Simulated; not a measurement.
The same redistribution along the group F, Cl, Br.

Isolated molecules relaxed with PBE0-D4/def2-TZVP; ΔE leaves out vibrations. CCSD(T)/CBS is the MP2 limit (def2-TZVPP, def2-QZVPP) plus CCSD(T) − MP2 in def2-TZVPP, frozen cores. def2 core potentials past Kr. For Br, Cd, Ge outer-core shells are correlated without core-valence functions, which leaves a few kJ/mol of doubt a bond. Scalar relativity is left out up to krypton. One conformer a species, not always the lowest.

(1) Order these by ΔE at CCSD(T)/CBS, lowest first. (Best estimate.)
A. `[OH][Ge][Cl]` + `CC(C)[O][Cd][OH]` → `CC(C)[O][Ge][OH]` + `[OH][Cd][Cl]`
B. `[OH][Ge][Br]` + `CC(C)[O][Cd][OH]` → `CC(C)[O][Ge][OH]` + `[OH][Cd][Br]`
C. `[OH][Ge][F]` + `CC(C)[O][Cd][OH]` → `CC(C)[O][Ge][OH]` + `[OH][Cd][F]`

Largest T1 diagnostic: 0.017, for `[OH][Cd][F]`.

Results:

(1) B (-0.99 eV), A (-0.82 eV), C (+0.03 eV).

Wall times of runs on species here: PBE0-D4/def2-TZVP vibrational analysis (7 runs), 16 s to 2.1 min each. They ran on 2 threads of AMD EPYC 7R13 (where recorded), plus one NVIDIA H100 GPU for one of the runs. Some shared hosts and GPUs; development build.
